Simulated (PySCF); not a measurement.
# TDDFT excited states: [C5H6NO2S]-

Species: C5H6NO2S (charge -1).
SMILES: `C=N/C(=C/C(=O)[S-])OC`

Level of theory: TDDFT wB97X-D/def2-SVPD, vertical, gas phase, core orbitals frozen in the response (PySCF 2.14.0, density-fitted response routines). The structure is a single GFN2-xTB conformer in the gas phase; no vibrational or solvent corrections. Torsions of this conformer, `[CH2:1]=[N:2]/[C:3](=[CH:4]/[C:5](=[O:6])[S-:7])[O:8][CH3:9]`: C1–N2–C3–C4 180°, C3–C4–C5–O6 58°, N2–C3–O8–C9 129°.

```tsv
state	E (eV)	E (kJ/mol)	λ (nm)	f	main configurations (H = HOMO, L = LUMO)
S1	3.07	296	403.9	0.110	H→L (72%), H→L+3 (10%), H-1→L (9%)
S2	3.82	369	324.6	0.198	H-1→L (84%), H→L (10%)
S3	3.94	381	314.3	0.030	H-2→L (76%), H-2→L+3 (14%)
S4	4.42	427	280.2	0.105	H→L+3 (70%), H→L (11%)
S5	4.60	444	269.4	0.0032	H-4→L (80%)
S6	5.10	492	243.3	0.228	H-3→L (66%)
S7	5.13	495	241.6	0.065	H→L+5 (33%), H→L+4 (32%), H→L+1 (20%)
S8	5.28	509	234.9	0.0016	H→L+4 (47%), H→L+1 (31%)
```

Triplets, Tamm–Dancoff:

```json
{"state": "T1", "E (eV)": "2.25", "λ (nm)": "551.6", "main configurations (H = HOMO, L = LUMO)": "H→L (75%), H-3→L (11%)"}
{"state": "T2", "E (eV)": "3.11", "λ (nm)": "399.3", "main configurations (H = HOMO, L = LUMO)": "H-1→L (66%), H-1→L+3 (14%)"}
{"state": "T3", "E (eV)": "3.42", "λ (nm)": "362.3", "main configurations (H = HOMO, L = LUMO)": "H-3→L (36%), H-2→L (22%), H→L+3 (15%)"}
```

The lowest singlet comes at 404 nm (296 kJ/mol) in the visible; it is of moderate strength; its leading configuration is HOMO→LUMO (72%). The strongest level in the table is S6 at 5.10 eV (243 nm, f = 0.228). Löwdin shares by element: HOMO sulfur 68%, carbon 19% or more; LUMO carbon 44% or more, nitrogen 20%, sulfur 8% (atoms not listed hold the other 28%). Orbital energies (eV): HOMO-3 -5.18, HOMO-2 -4.48, HOMO-1 -3.67, HOMO -3.02, LUMO 3.69, LUMO+1 5.10, LUMO+2 5.71. The oscillator strengths of these states sum to 0.741; summed over the whole spectrum of an exact calculation they would give the number of electrons, 76 (Thomas–Reiche–Kuhn). The listed states span 2.21 eV, and the widest gap between neighbours is 0.75 eV (S1 to S2). S1 lies in the visible range (380 to 750 nm), at 404 nm, f = 0.110; light of that wavelength is violet, and its complementary colour is yellow-green; a Tamm–Dancoff triplet lies at 552 nm, without intensity as long as spin–orbit coupling is left out. No detachment energy is given for this anion; states above it aren't bound, and a finite basis only mimics them. Only the lowest 8 singlets were computed, as vertical energies without vibronic structure.

Cost: the TDDFT wB97X-D/def2-SVPD run behind this (15 atoms in its input) took 70 s of wall time on one thread of Arm Neoverse V1, with a peak memory of 1.1 GiB. The host was shared with other jobs, which can slow a run.
